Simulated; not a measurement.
Gas-phase electronic energies from the program, PBE0-D4/def2-TZVP geometries. CBS: MP2 limit from def2 TZ/QZ plus the TZ coupled-cluster correction, frozen cores. DFT in def2-TZVPP. For As, Ga outer-core shells are correlated without core-valence functions, which leaves a few kJ/mol of doubt a bond. Scalar relativity is left out up to krypton. One conformer a species, not always the lowest.

Consider the substitution at a C–Ga bond: `[SiH3]C[CH2][GaH2]` + `[AsH3]` → `[SiH3]CC[AsH2]` + `[GaH3]`.

`[SiH3]C[CH2][GaH2]`:

Z-matrix (Å, degrees):
```
Si
C 1 1.866
H 1 1.520 2 104.1
H 1 1.486 2 112.4 3 113.7
H 1 1.486 2 117.2 3 -117.8
C 2 1.536 1 105.9 3 -45.1
H 2 1.096 1 107.8 3 73.2
H 2 1.095 1 112.3 3 -169.4
Ga 6 1.998 2 108.2 1 50.9
H 6 1.095 2 111.2 1 172.0
H 6 1.094 2 110.7 1 -69.6
H 9 1.577 6 116.7 2 55.5
H 9 1.572 6 122.9 2 -131.0
```

`[AsH3]`:

```xyz
4

As    0.402   -0.258   -0.420
H     0.656   -0.212    1.080
H    -0.029    1.201   -0.445
H    -1.029   -0.732   -0.216
```

`[SiH3]CC[AsH2]`:

Cartesian coordinates in Å:
```
Si 0.263 1.768 0.927
C -0.168 -0.012 0.495
C 0.190 -0.375 -0.938
As -0.219 -2.228 -1.507
H -0.465 2.704 0.026
H -0.102 2.081 2.335
H 1.724 1.997 0.751
H -1.238 -0.163 0.670
H 0.348 -0.675 1.197
H 1.259 -0.240 -1.126
H -0.329 0.272 -1.652
H -1.626 -2.243 -0.919
H 0.363 -2.884 -0.259
```

`[GaH3]`:

Cartesian coordinates in Å:
```
Ga 0.000 -0.001 0.000
H -1.366 -0.758 -0.144
H 0.763 -0.012 1.370
H 0.603 0.771 -1.226
```

| level | ΔE (kJ/mol) |
| --- | --- |
| r2SCAN-D4 | 23.8 |
| ωB97X-V | 17.3 |
| CCSD(T)/def2-TZVPP | 20.5 |
| MP2/def2-QZVPP | 21.1 |

Q: What does CCSD(T)/CBS give? (An estimate is asked.)

A: The calculation gave: +24.0 kJ/mol. The listed levels differ from it by -0.2, -6.7, -3.5, -2.9 kJ/mol.

Largest T1 diagnostic among the species: 0.013.

The D4 term adds +3.7 kJ/mol with B3LYP and +1.8 kJ/mol with PBE0; it sums over pairs of atoms, weighted by their polarisabilities, and B3LYP, whose exchange is more repulsive, gets the larger term. In def2-TZVPP, CCSD(T) changes the Hartree–Fock value by +20.8 kJ/mol (the triples alone add +2.1 kJ/mol) and MP2 changes it by +19.8 kJ/mol.

B3LYP here is the variant with VWN-RPA as its local correlation; programs differ in this.

CCSD(T)/CBS has its own doubt, a few kJ/mol and more with outer-core shells, so smaller differences from it don't rank the levels.

Wall-clock times of runs on species here (4 to 13 atoms): PBE0-D4/def2-TZVPP single point (4 runs), 0.35 to 4.8 s each on 2 to 4 threads; r2SCAN-D4/def2-TZVPP single point (4 runs), 0.65 to 7.5 s each on 2 to 4 threads; PBE0-D4/def2-TZVP vibrational analysis (3 runs), 4.7 s to 3.8 min each on 2 to 4 threads; PBE0-D4/def2-TZVP relaxation (4 runs), 1.4 to 65 s each on 2 to 4 threads; CCSD(T)/def2-QZVPP single point (2 runs), 29 s to 2.5 min each on 2 threads; CCSD(T)/def2-TZVPP single point (4 runs), 0.95 s to 5.3 min each on 2 to 4 threads. The processor was Arm Neoverse V1 (where recorded). Some hosts were shared with other jobs. The program was a development build.
